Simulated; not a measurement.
The numbers below are computed, except where a source is named.
Ionisation of neutral einsteinium, [Rn] 5f11 7s2, to [Rn] 5f11 7s1 as the strength of local exchange is varied. Level of theory: scalar-relativistic Kohn-Sham, Slater X-alpha exchange (alpha = 2/3 is LDA exchange), no correlation, spin-unpolarised, spherical densities, finite nucleus; Fermi nuclear charge, rms radius 5.85 fm (estimated from 0.836 A^(1/3) + 0.57 fm) (a radial shooting solver on a logarithmic mesh with Libxc functionals).

alpha,E(Es) (hartree),exchange (hartree),IE (eV),-e of the level emptied (eV),<r> of it (bohr)
0.667,-33767.8664,-513.4661,6.008,3.347 (7s),3.954
0.697,-33791.1871,-536.9558,6.164,3.487 (7s),3.921
0.814,-33882.3017,-628.8865,6.792,4.059 (7s),3.795
0.848,-33908.8283,-655.6970,6.981,4.233 (7s),3.760
0.882,-33935.3769,-682.5506,7.173,4.410 (7s),3.726

NIST Atomic Spectra Database: 6.368 eV (measured). The Delta-SCF value meets it near alpha = 0.74. Spin polarisation and multiplet splitting are left out, so open shells lie too high by an amount that depends on their filling. Spin-orbit splitting is averaged out at the scalar-relativistic level.

Beside tabulated values, note that spin-unpolarised runs miss the spin-polarisation part of the exchange energy of open shells, and scalar-relativistic runs lack spin-orbit coupling.

Timing: 10 timed runs behind this took 0.15 to 0.17 s of wall time each (median 0.16 s), on one thread (processor not recorded).
